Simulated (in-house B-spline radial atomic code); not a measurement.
Successive ionisation energies of bohrium; each step leads to the configuration of the next row (after the last: [Kr] 4d10 4f12). Dirac energy differences include first-order Breit, QED and recoil terms. NIST's values go from ground level to ground level; the uncertainty of those that are theory runs from under 0.1 % in few-electron ions to several per cent in heavy many-electron ones. Computed with a B-spline radial code for spherical atoms: Dirac-Hartree-Fock, average of the configuration, finite nuclei.

For ions that NIST doesn't list, the configuration is carried over from the isoelectronic series.

```json
{"ion": "Bh41+", "configuration": "[Kr] 4d10 4f14 5s2 5p4", "ionisation energy (eV)": "1666.1", "highest orbital": "5p3/2", "largest mean radius (bohr)": "0.52714"}
{"ion": "Bh42+", "configuration": "[Kr] 4d10 4f14 5s2 5p3", "ionisation energy (eV)": "1711.1", "highest orbital": "5p3/2", "largest mean radius (bohr)": "0.52447"}
{"ion": "Bh43+", "configuration": "[Kr] 4d10 4f14 5s2 5p2", "ionisation energy (eV)": "?", "highest orbital": "?", "largest mean radius (bohr)": "?"}
{"ion": "Bh44+", "configuration": "[Kr] 4d10 4f14 5s2 5p1", "ionisation energy (eV)": "1801.9", "highest orbital": "5p3/2", "largest mean radius (bohr)": "0.51925"}
{"ion": "Bh45+", "configuration": "[Kr] 4d10 4f14 5s2", "ionisation energy (eV)": "?", "highest orbital": "?", "largest mean radius (bohr)": "?"}
{"ion": "Bh46+", "configuration": "[Kr] 4d10 4f14 5s1", "ionisation energy (eV)": "2129.1", "highest orbital": "5s1/2", "largest mean radius (bohr)": "0.45667"}
{"ion": "Bh47+", "configuration": "[Kr] 4d10 4f14", "ionisation energy (eV)": "2551.3", "highest orbital": "4f7/2", "largest mean radius (bohr)": "0.27963"}
{"ion": "Bh48+", "configuration": "[Kr] 4d10 4f13", "ionisation energy (eV)": "2636.3", "highest orbital": "4f7/2", "largest mean radius (bohr)": "0.27814"}
```

Task: Fill in the row of Bh43+.

Result: ionisation energy (eV): 1756.3; highest orbital: 5p3/2; largest mean radius (bohr): 0.52184.

Task: Fill in the row of Bh45+.

Result: ionisation energy (eV): 2077.0; highest orbital: 5s1/2; largest mean radius (bohr): 0.45885.

Time and hardware: 9 timed runs behind this took 0.63 to 1.4 s of wall time each (median 1 s), on one thread (processor not recorded).
